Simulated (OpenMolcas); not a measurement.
# C2H4AlCl: a line through the functionals

C2H4AlCl: 8 atoms, total charge 0, spin state singlet. As SMILES, `C=[CH][AlH][Cl]`. Geometry: relaxed at PBE0-D4/def2-TZVP. This is one conformer, not always the lowest.

The vertical energy of the triplet above the singlet y, in eV, basis def2-SVP; a is the functional's share of exact exchange. Programs: OpenMolcas 26.06.

| functional | program | a | y (eV) |
| --- | --- | --- | --- |
| BLYP | OpenMolcas | 0 | 4.10 |
| revPBE | OpenMolcas | 0 | 4.00 |
| B3LYP | OpenMolcas | 0.2 | ? |
| PBE0 | OpenMolcas | 0.25 | 3.92 |
| BHLYP | OpenMolcas | 0.5 | 3.87 |

Task: Fit y = c + s·a to the known rows and predict B3LYP.

Result: 
1. Means of the 4 rows: a = 0.1875, y = 3.973.
2. Σ(Δa)² = 0.17188, Σ(Δa·Δy) = -0.064375, so the slope is -0.064375/0.17188 = -0.37453.
3. Intercept: 3.973 − (-0.37453) × 0.1875 = 4.043. The largest residual of the fit is 0.057.
4. B3LYP: 4.043 + (-0.37453) × 0.2 = 3.97 eV.

The run gave 4.04 eV, so the prediction is off by -0.07 eV, about the largest residual. Exact exchange favours the state with more unpaired electrons. The rows mix families of semi-local functionals, which the line can't see.

Cost: 10 timed runs behind this (inputs of 8 atoms) took 33 s to 2.5 min of wall time each (median 46 s), on one thread of AMD EPYC 7R43 (Zen 3) or Intel Xeon Platinum 8259CL (Skylake/Cascade Lake). Launch command of the longest: `pymolcas run.inp > run.log`. The hosts were shared, so the times are rough.
